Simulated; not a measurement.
`BBC(F)C=C` + H₂ → `BB` + `C=CCF`  (hydrogenolysis of a B–C bond)

Isolated molecules relaxed with PBE0-D4/def2-TZVP; ΔE leaves out vibrations. CCSD(T)/CBS adds triple-zeta CCSD(T) − MP2 to the extrapolated MP2 energy (def2 sets, frozen cores). This one scheme is used for every species. DFT in def2-TZVPP. B3LYP here is the variant with VWN-RPA as its local correlation; programs differ in this. One conformer a species, not always the lowest.

Is it downhill or uphill in electronic energy at CCSD(T)/CBS, and by how much? (Estimate.)

Computed: Downhill: ΔE = -19.3 kJ/mol.

What do these levels give: r2SCAN-D4, B3LYP-D4, ωB97X-V, ωB97M-V, B2PLYP, PBE0, MP2/def2-TZVPP, CCSD(T)/def2-TZVPP, HF/def2-QZVPP, MP2/def2-QZVPP, HF/CBS(def2), MP2/CBS(def2)? (Estimate.)

The program gave: r2SCAN-D4 -13.3, B3LYP-D4 -20.8, ωB97X-V -23.0, ωB97M-V -19.2, B2PLYP -26.7, PBE0 -23.4, MP2/def2-TZVPP -12.6, CCSD(T)/def2-TZVPP -20.3, HF/def2-QZVPP -59.5, MP2/def2-QZVPP -12.2, HF/CBS(def2) -59.6, MP2/CBS(def2) -11.6 kJ/mol.

Largest T1 diagnostic among the species: 0.012.

The D4 term adds +12.6 kJ/mol with B3LYP and +7.0 kJ/mol with PBE0; it sums over pairs of atoms, weighted by their polarisabilities, and B3LYP, whose exchange is more repulsive, gets the larger term. In def2-TZVPP, CCSD(T) changes the Hartree–Fock value by +38.9 kJ/mol (the triples alone add +8.0 kJ/mol) and MP2 changes it by +46.5 kJ/mol.

Wall-clock times of runs on species here (2 to 13 atoms): PBE0-D4/def2-TZVPP single point (4 runs), 0.05 to 2.4 s each on 2 to 4 threads; PBE0-D4/def2-TZVP vibrational analysis (3 runs), 0.15 to 89 s each on 2 threads. They ran on various AMD EPYC and Arm Neoverse processors (where recorded). Some hosts were shared, so the times are rough. The program was a development build.
